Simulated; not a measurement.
**Nudged elastic band run: F3H4O3W**

Input file:

```yaml
crystal:
  periodic: [false, false, false]
  atoms:
    - { symbol: W, position_ang: [-0.133144, 0.201676, 1.097229] }
    - { symbol: F, position_ang: [-0.168012, 1.717873, 2.229979] }
    - { symbol: F, position_ang: [1.709345, -0.267527, 1.183152] }
    - { symbol: F, position_ang: [0.251979, 1.130331, -0.571294] }
    - { symbol: O, position_ang: [-1.928407, 0.031259, 0.535749] }
    - { symbol: H, position_ang: [-2.558823, -0.585982, 0.952282] }
    - { symbol: O, position_ang: [0.111526, -1.515018, -0.385271] }
    - { symbol: H, position_ang: [1.027915, -1.841737, -0.259488] }
    - { symbol: H, position_ang: [0.146078, -1.014496, -1.233203] }
    - { symbol: O, position_ang: [-0.487511, -0.822899, 2.6978] }
    - { symbol: H, position_ang: [-0.470847, -0.32798, 3.546165] }
magnetization:
  spin_polarized: true
  initial_magnetization: 1
basis:
  gaussian: { orbitals: def2-SVP }
hamiltonian:
  xc: pbe
neb:
  order_check: false
  images: 7
  f_tol: 0.03
  max_iterations: 60
  final_atoms:
    - { symbol: W, position_ang: [0.08412501, -0.07310119, -0.26161143] }
    - { symbol: F, position_ang: [-0.67474291, 0.97728911, 3.06551764] }
    - { symbol: F, position_ang: [1.77390526, -0.87138167, -0.7647558] }
    - { symbol: F, position_ang: [0.3574172, 1.72995825, -0.5646048] }
    - { symbol: O, position_ang: [-1.71239589, -0.12830025, 0.33662251] }
    - { symbol: H, position_ang: [-1.90122863, -0.20283834, 1.31258436] }
    - { symbol: O, position_ang: [0.45288201, -1.15659576, 1.30712406] }
    - { symbol: H, position_ang: [1.37762877, -1.48991905, 1.27978559] }
    - { symbol: H, position_ang: [-0.46987081, -0.91563645, -1.63226023] }
    - { symbol: O, position_ang: [-1.27365281, -0.3373015, 3.086611] }
    - { symbol: H, position_ang: [-0.51396821, -0.82667314, 2.6280871] }
  initial_path:
    images:
      - { positions_ang: [[-0.133144, 0.201676, 1.097229], [-0.168012, 1.717873, 2.229979], [1.709345, -0.267527, 1.183152], [0.251979, 1.130331, -0.571294], [-1.928407, 0.031259, 0.535749], [-2.558823, -0.585982, 0.952282], [0.111526, -1.515018, -0.385271], [1.027915, -1.841737, -0.259488], [0.146078, -1.014496, -1.233203], [-0.487511, -0.822899, 2.6978], [-0.470847, -0.32798, 3.546165]] }
      - { positions_ang: [[-0.08873434, 0.14439243, 0.82383771], [-0.15522907, 1.30759675, 2.19619887], [1.75294257, -0.17078979, 0.9219328], [0.1652121, 1.30135189, -0.45319739], [-1.91736088, -0.02192673, 0.36743771], [-2.4897051, -0.51127543, 0.91039177], [0.13136162, -1.62599744, -0.26114694], [0.9030991, -1.93654381, 0.06196504], [0.1537256, -0.78907815, -1.35218328], [-0.42424661, -0.57899817, 2.92796079], [-0.53096598, -0.41323155, 3.64990291]] }
      - { positions_ang: [[-0.04432467, 0.08710886, 0.55044643], [-0.14244613, 0.89732051, 2.16241875], [1.79654013, -0.07405258, 0.66071361], [0.07844519, 1.47237278, -0.33510079], [-1.90631476, -0.07511246, 0.19912642], [-2.42058721, -0.43656885, 0.86850154], [0.15119723, -1.73697688, -0.13702288], [0.77828319, -2.03135062, 0.38341808], [0.1613732, -0.56366029, -1.47116357], [-0.36098222, -0.33509734, 3.15812158], [-0.59108496, -0.49848311, 3.75364083]] }
      - { positions_ang: [[8.499e-05, 0.02982529, 0.27705514], [-0.1296632, 0.48704426, 2.12863862], [1.8401377, 0.02268463, 0.39949441], [-0.00832171, 1.64339368, -0.21700418], [-1.89526864, -0.12829819, 0.03081513], [-2.35146931, -0.36186228, 0.82661131], [0.17103285, -1.84795632, -0.01289881], [0.65346729, -2.12615743, 0.70487113], [0.1690208, -0.33824244, -1.59014385], [-0.29771782, -0.09119651, 3.38828237], [-0.65120394, -0.58373466, 3.85737874]] }
      - { positions_ang: [[0.04449466, -0.02745829, 0.00366385], [-0.11688027, 0.07676801, 2.09485849], [1.88373526, 0.11942183, 0.13827521], [-0.09508862, 1.81441457, -0.09890758], [-1.88422252, -0.18148392, -0.13749616], [-2.28235142, -0.28715571, 0.78472108], [0.19086847, -1.95893576, 0.11122525], [0.52865139, -2.22096425, 1.02632417], [0.1766684, -0.11282459, -1.70912413], [-0.23445343, 0.15270432, 3.61844316], [-0.71132293, -0.66898622, 3.96111666]] }
      - { positions_ang: [[0.05440224, -0.03886901, -0.06265497], [-0.25634593, 0.30189829, 2.33752328], [1.85627776, -0.12827904, -0.08748254], [0.01803784, 1.79330049, -0.21533188], [-1.84126586, -0.16818801, -0.01896649], [-2.18707072, -0.26607636, 0.9166869], [0.25637185, -1.75835076, 0.41019995], [0.74089573, -2.03820295, 1.08968952], [0.0150336, -0.31352755, -1.68990816], [-0.49425328, 0.03020286, 3.48548512], [-0.66198425, -0.70840795, 3.62785927]] }
      - { positions_ang: [[0.06430983, -0.05027974, -0.12897379], [-0.39581159, 0.52702856, 2.58018807], [1.82882026, -0.37597992, -0.3132403], [0.13116429, 1.77218641, -0.33175619], [-1.7983092, -0.15489209, 0.09956318], [-2.09179002, -0.24499702, 1.04865272], [0.32187524, -1.55776576, 0.70917465], [0.95314008, -1.85544165, 1.15305488], [-0.1466012, -0.51423052, -1.67069218], [-0.75405312, -0.09229859, 3.35252708], [-0.61264557, -0.74782968, 3.29460188]] }
      - { positions_ang: [[0.07421742, -0.06169047, -0.19529261], [-0.53527725, 0.75215884, 2.82285285], [1.80136276, -0.62368079, -0.53899805], [0.24429075, 1.75107233, -0.44818049], [-1.75535254, -0.14159617, 0.21809284], [-1.99650933, -0.22391768, 1.18061854], [0.38737863, -1.35718076, 1.00814935], [1.16538443, -1.67268035, 1.21642023], [-0.30823601, -0.71493348, -1.6514762], [-1.01385297, -0.21480005, 3.21956904], [-0.56330689, -0.78725141, 2.96134449]] }
      - { positions_ang: [[0.08412501, -0.07310119, -0.26161143], [-0.67474291, 0.97728911, 3.06551764], [1.77390526, -0.87138167, -0.7647558], [0.3574172, 1.72995825, -0.5646048], [-1.71239589, -0.12830025, 0.33662251], [-1.90122863, -0.20283834, 1.31258436], [0.45288201, -1.15659576, 1.30712406], [1.37762877, -1.48991905, 1.27978559], [-0.46987081, -0.91563645, -1.63226023], [-1.27365281, -0.3373015, 3.086611], [-0.51396821, -0.82667314, 2.6280871]] }
```

Run as:

```bash
$ dft run input.yaml --threads 4 --pin off --max-ram 5120MiB --backend cpu --events-out ev --progress --plain --runs-dir out
```

Output, in part (warnings, iteration lines):

```
NEB end point (image 0): max|allowed force component| = 1.336e-2 eV/Å (the criterion of neb.relax_end_points is 1.000e-2)
NEB end point (image 8): max|allowed force component| = 1.321e-2 eV/Å (the criterion of neb.relax_end_points is 1.000e-2)
NEB iter   1: max|band force component| = 4.962e1 eV/Å  barrier→ = 18.1193 eV  barrier← = 12.6282 eV  Δτ_max = 0.2000 Å  (1806 SCF iters)
NEB iter   2: max|band force component| = 8.658e0 eV/Å  barrier→ = 7.2067 eV  barrier← = 1.7157 eV  Δτ_max = 0.2000 Å  (420 SCF iters)
NEB iter   3: max|band force component| = 4.276e0 eV/Å  barrier→ = 6.2378 eV  barrier← = 0.7468 eV  Δτ_max = 0.2000 Å  (363 SCF iters)
NEB iter   4: max|band force component| = 2.336e0 eV/Å  barrier→ = 5.9338 eV  barrier← = 0.4427 eV  Δτ_max = 0.2000 Å  (341 SCF iters)
NEB iter   5: max|band force component| = 4.597e0 eV/Å  barrier→ = 6.3568 eV  barrier← = 0.8657 eV  Δτ_max = 0.1016 Å  (338 SCF iters)
NEB iter   6: max|band force component| = 1.741e0 eV/Å  barrier→ = 5.8957 eV  barrier← = 0.4047 eV  Δτ_max = 0.1978 Å  (340 SCF iters)
NEB iter   7: max|band force component| = 2.287e0 eV/Å  barrier→ = 5.9963 eV  barrier← = 0.5053 eV  Δτ_max = 0.1018 Å  (343 SCF iters)
NEB iter   8: max|band force component| = 7.750e-1 eV/Å  barrier→ = 5.8439 eV  barrier← = 0.3529 eV  Δτ_max = 0.2000 Å  (371 SCF iters)
NEB iter   9: max|band force component| = 1.812e0 eV/Å  barrier→ = 5.7766 eV  barrier← = 0.2856 eV  Δτ_max = 0.1022 Å  (362 SCF iters)
NEB iter  10: max|band force component| = 2.344e0 eV/Å  barrier→ = 5.6728 eV  barrier← = 0.1817 eV  Δτ_max = 0.1024 Å  (374 SCF iters)
NEB iter  11: max|band force component| = 2.537e0 eV/Å  barrier→ = 5.5268 eV  barrier← = 0.0358 eV  Δτ_max = 0.2000 Å  (392 SCF iters)
NEB iter  12: max|band force component| = 2.030e0 eV/Å  barrier→ = 5.5242 eV  barrier← = 0.0332 eV  Δτ_max = 0.1006 Å  (418 SCF iters)
NEB iter  13: max|band force component| = 1.354e0 eV/Å  barrier→ = 5.5240 eV  barrier← = 0.0329 eV  Δτ_max = 0.1004 Å  (387 SCF iters)
NEB iter  14: max|band force component| = 1.134e0 eV/Å  barrier→ = 5.5277 eV  barrier← = 0.0366 eV  Δτ_max = 0.1017 Å  (372 SCF iters)
NEB iter  15: max|band force component| = 1.170e0 eV/Å  barrier→ = 5.5292 eV  barrier← = 0.0381 eV  Δτ_max = 0.0505 Å  (410 SCF iters)
NEB iter  16: max|band force component| = 9.167e-1 eV/Å  barrier→ = 5.5293 eV  barrier← = 0.0382 eV  Δτ_max = 0.0501 Å  (356 SCF iters)
NEB iter  17: max|band force component| = 7.733e-1 eV/Å  barrier→ = 5.5293 eV  barrier← = 0.0383 eV  Δτ_max = 0.0501 Å  (383 SCF iters)
NEB iter  18: max|band force component| = 8.628e-1 eV/Å  barrier→ = 5.5307 eV  barrier← = 0.0397 eV  Δτ_max = 0.1028 Å  (422 SCF iters)
NEB iter  19: max|band force component| = 8.263e-1 eV/Å  barrier→ = 5.5308 eV  barrier← = 0.0398 eV  Δτ_max = 0.0507 Å  (398 SCF iters)
NEB iter  20: max|band force component| = 7.497e-1 eV/Å  barrier→ = 5.5296 eV  barrier← = 0.0386 eV  Δτ_max = 0.1004 Å  (364 SCF iters)
NEB iter  21: max|band force component| = 8.040e-1 eV/Å  barrier→ = 5.5292 eV  barrier← = 0.0381 eV  Δτ_max = 0.2000 Å  (438 SCF iters)
NEB iter  22: max|band force component| = 5.654e-1 eV/Å  barrier→ = 5.5297 eV  barrier← = 0.0387 eV  Δτ_max = 0.2000 Å  (491 SCF iters)
NEB iter  23: max|band force component| = 7.769e-1 eV/Å  barrier→ = 5.5364 eV  barrier← = 0.0454 eV  Δτ_max = 0.1031 Å  (526 SCF iters)
NEB iter  24: max|band force component| = 4.942e-1 eV/Å  barrier→ = 5.5392 eV  barrier← = 0.0481 eV  CI = image 7  Δτ_max = 0.1011 Å  (433 SCF iters)
NEB iter  25: max|band force component| = 5.617e-1 eV/Å  barrier→ = 5.5622 eV  barrier← = 0.0712 eV  CI = image 7  Δτ_max = 0.0512 Å  (497 SCF iters)
NEB iter  26: max|band force component| = 3.154e-1 eV/Å  barrier→ = 5.5743 eV  barrier← = 0.0832 eV  CI = image 7  Δτ_max = 0.0504 Å  (475 SCF iters)
NEB iter  27: max|band force component| = 3.099e-1 eV/Å  barrier→ = 5.5890 eV  barrier← = 0.0980 eV  CI = image 7  Δτ_max = 0.0504 Å  (473 SCF iters)
NEB iter  28: max|band force component| = 2.411e-1 eV/Å  barrier→ = 5.5981 eV  barrier← = 0.1071 eV  CI = image 7  Δτ_max = 0.1035 Å  (439 SCF iters)
NEB iter  29: max|band force component| = 3.125e-1 eV/Å  barrier→ = 5.6222 eV  barrier← = 0.1311 eV  CI = image 7  Δτ_max = 0.0507 Å  (514 SCF iters)
NEB iter  30: max|band force component| = 2.312e-1 eV/Å  barrier→ = 5.6341 eV  barrier← = 0.1430 eV  CI = image 7  Δτ_max = 0.1016 Å  (494 SCF iters)
NEB iter  31: max|band force component| = 5.896e-1 eV/Å  barrier→ = 5.6005 eV  barrier← = 0.1094 eV  CI = image 7  Δτ_max = 0.0503 Å  (552 SCF iters)
NEB iter  32: max|band force component| = 5.190e-1 eV/Å  barrier→ = 5.6011 eV  barrier← = 0.1101 eV  CI = image 7  Δτ_max = 0.1000 Å  (505 SCF iters)
NEB iter  33: max|band force component| = 4.706e-1 eV/Å  barrier→ = 5.5916 eV  barrier← = 0.1005 eV  CI = image 7  Δτ_max = 0.2000 Å  (497 SCF iters)
NEB iter  34: max|band force component| = 5.858e-1 eV/Å  barrier→ = 5.5650 eV  barrier← = 0.0739 eV  CI = image 7  Δτ_max = 0.2000 Å  (525 SCF iters)
NEB iter  35: max|band force component| = 3.851e-1 eV/Å  barrier→ = 5.5791 eV  barrier← = 0.0881 eV  CI = image 7  Δτ_max = 0.1973 Å  (501 SCF iters)
NEB iter  36: max|band force component| = 3.850e-1 eV/Å  barrier→ = 5.5723 eV  barrier← = 0.0812 eV  CI = image 7  Δτ_max = 0.1024 Å  (409 SCF iters)
NEB iter  37: max|band force component| = 2.930e-1 eV/Å  barrier→ = 5.5719 eV  barrier← = 0.0809 eV  CI = image 7  Δτ_max = 0.1008 Å  (484 SCF iters)
NEB iter  38: max|band force component| = 2.394e-1 eV/Å  barrier→ = 5.5712 eV  barrier← = 0.0802 eV  CI = image 7  Δτ_max = 0.1005 Å  (444 SCF iters)
NEB iter  39: max|band force component| = 1.976e-1 eV/Å  barrier→ = 5.5707 eV  barrier← = 0.0797 eV  CI = image 7  Δτ_max = 0.1027 Å  (491 SCF iters)
NEB iter  40: max|band force component| = 3.847e-1 eV/Å  barrier→ = 5.5706 eV  barrier← = 0.0796 eV  CI = image 7  Δτ_max = 0.0506 Å  (509 SCF iters)
NEB iter  41: max|band force component| = 7.617e-1 eV/Å  barrier→ = 5.5706 eV  barrier← = 0.0795 eV  CI = image 7  Δτ_max = 0.0252 Å  (483 SCF iters)
NEB iter  42: max|band force component| = 8.768e-1 eV/Å  barrier→ = 5.5706 eV  barrier← = 0.0795 eV  CI = image 7  Δτ_max = 0.0507 Å  (478 SCF iters)
NEB iter  43: max|band force component| = 1.341e0 eV/Å  barrier→ = 5.5706 eV  barrier← = 0.0795 eV  CI = image 7  Δτ_max = 0.0993 Å  (470 SCF iters)
NEB iter  44: max|band force component| = 1.821e0 eV/Å  barrier→ = 5.5706 eV  barrier← = 0.0795 eV  CI = image 7  Δτ_max = 0.1001 Å  (500 SCF iters)
NEB iter  45: max|band force component| = 2.951e0 eV/Å  barrier→ = 5.5706 eV  barrier← = 0.0795 eV  CI = image 7  Δτ_max = 0.0503 Å  (434 SCF iters)
NEB iter  46: max|band force component| = 9.903e-1 eV/Å  barrier→ = 5.5706 eV  barrier← = 0.0795 eV  CI = image 7  Δτ_max = 0.1008 Å  (434 SCF iters)
NEB iter  47: max|band force component| = 6.889e-1 eV/Å  barrier→ = 5.5706 eV  barrier← = 0.0795 eV  CI = image 7  Δτ_max = 0.1002 Å  (404 SCF iters)
NEB iter  48: max|band force component| = 4.052e-1 eV/Å  barrier→ = 5.5706 eV  barrier← = 0.0795 eV  CI = image 7  Δτ_max = 0.1982 Å  (390 SCF iters)
NEB iter  49: max|band force component| = 1.031e0 eV/Å  barrier→ = 5.5706 eV  barrier← = 0.0795 eV  CI = image 7  Δτ_max = 0.1022 Å  (370 SCF iters)
NEB iter  50: max|band force component| = 6.841e-1 eV/Å  barrier→ = 5.5706 eV  barrier← = 0.0795 eV  CI = image 7  Δτ_max = 0.1005 Å  (316 SCF iters)
NEB iter  51: max|band force component| = 9.465e-1 eV/Å  barrier→ = 5.5706 eV  barrier← = 0.0795 eV  CI = image 7  Δτ_max = 0.0503 Å  (349 SCF iters)
NEB iter  52: max|band force component| = 9.314e-1 eV/Å  barrier→ = 5.5706 eV  barrier← = 0.0795 eV  CI = image 7  Δτ_max = 0.0502 Å  (348 SCF iters)
NEB iter  53: max|band force component| = 8.843e-1 eV/Å  barrier→ = 5.5706 eV  barrier← = 0.0795 eV  CI = image 7  Δτ_max = 0.1011 Å  (347 SCF iters)
NEB iter  54: max|band force component| = 1.532e0 eV/Å  barrier→ = 5.5706 eV  barrier← = 0.0795 eV  CI = image 7  Δτ_max = 0.1004 Å  (344 SCF iters)
NEB iter  55: max|band force component| = 2.806e0 eV/Å  barrier→ = 5.5706 eV  barrier← = 0.0795 eV  CI = image 7  Δτ_max = 0.0500 Å  (339 SCF iters)
NEB iter  56: max|band force component| = 1.342e0 eV/Å  barrier→ = 5.5706 eV  barrier← = 0.0795 eV  CI = image 7  Δτ_max = 0.1011 Å  (339 SCF iters)
NEB iter  57: max|band force component| = 6.894e-1 eV/Å  barrier→ = 5.5706 eV  barrier← = 0.0795 eV  CI = image 7  Δτ_max = 0.2000 Å  (356 SCF iters)
NEB iter  58: max|band force component| = 7.310e-1 eV/Å  barrier→ = 5.5706 eV  barrier← = 0.0795 eV  CI = image 7  Δτ_max = 0.0986 Å  (349 SCF iters)
NEB iter  59: max|band force component| = 6.773e-1 eV/Å  barrier→ = 5.5706 eV  barrier← = 0.0795 eV  CI = image 7  Δτ_max = 0.0994 Å  (339 SCF iters)
NEB iter  60: max|band force component| = 2.591e-1 eV/Å  barrier→ = 5.5706 eV  barrier← = 0.0795 eV  CI = image 7  Δτ_max = 0.1265 Å  (334 SCF iters)
Error: NEB band did not converge after 60 iterations: max|band force component| = 2.59e-1 eV/Å (threshold 3.0e-2); raise `neb.max_iterations` in a new run, which can start from the last band evaluated (`neb.initial_path`, with `crystal.atoms` and `neb.final_atoms` set to its first and last images), …
```

The run ended unconverged. The band didn't meet its force threshold, so its energies are provisional: the largest band force was still 0.26 eV/Å, and over the last iterations the top stayed at 5.57 eV. Neighbouring images lie up to 1.8 Å apart, so the band is torn or far too coarse.

Final band (atoms are numbered from 1 in the order of the input):

```json
{"image": "0", "path coordinate (Å)": "0.00", "energy (kJ/mol)": "0.0", "W1–F2 (Å)": "1.89", "W1–O10 (Å)": "1.93", "O7–H9 (Å)": "0.99"}
{"image": "1", "path coordinate (Å)": "1.79", "energy (kJ/mol)": "73.9", "W1–F2 (Å)": "1.90", "W1–O10 (Å)": "1.92", "O7–H9 (Å)": "1.00"}
{"image": "2", "path coordinate (Å)": "3.57", "energy (kJ/mol)": "263.2", "W1–F2 (Å)": "1.88", "W1–O10 (Å)": "2.04", "O7–H9 (Å)": "2.62"}
{"image": "3", "path coordinate (Å)": "5.36", "energy (kJ/mol)": "336.8", "W1–F2 (Å)": "1.93", "W1–O10 (Å)": "3.92", "O7–H9 (Å)": "2.76"}
{"image": "4", "path coordinate (Å)": "7.14", "energy (kJ/mol)": "337.0", "W1–F2 (Å)": "1.91", "W1–O10 (Å)": "3.65", "O7–H9 (Å)": "2.71"}
{"image": "5", "path coordinate (Å)": "8.93", "energy (kJ/mol)": "215.9", "W1–F2 (Å)": "1.89", "W1–O10 (Å)": "3.69", "O7–H9 (Å)": "3.03"}
{"image": "6", "path coordinate (Å)": "10.72", "energy (kJ/mol)": "189.7", "W1–F2 (Å)": "1.89", "W1–O10 (Å)": "2.38", "O7–H9 (Å)": "2.68"}
{"image": "7", "path coordinate (Å)": "12.51", "energy (kJ/mol)": "537.5", "W1–F2 (Å)": "2.58", "W1–O10 (Å)": "3.28", "O7–H9 (Å)": "2.95"}
{"image": "8", "path coordinate (Å)": "13.95", "energy (kJ/mol)": "529.8", "W1–F2 (Å)": "3.57", "W1–O10 (Å)": "3.62", "O7–H9 (Å)": "3.09"}
```

Time of the run: 40 min on 4 threads of Arm Neoverse V1 (shared host), peak memory 0.44 GiB.
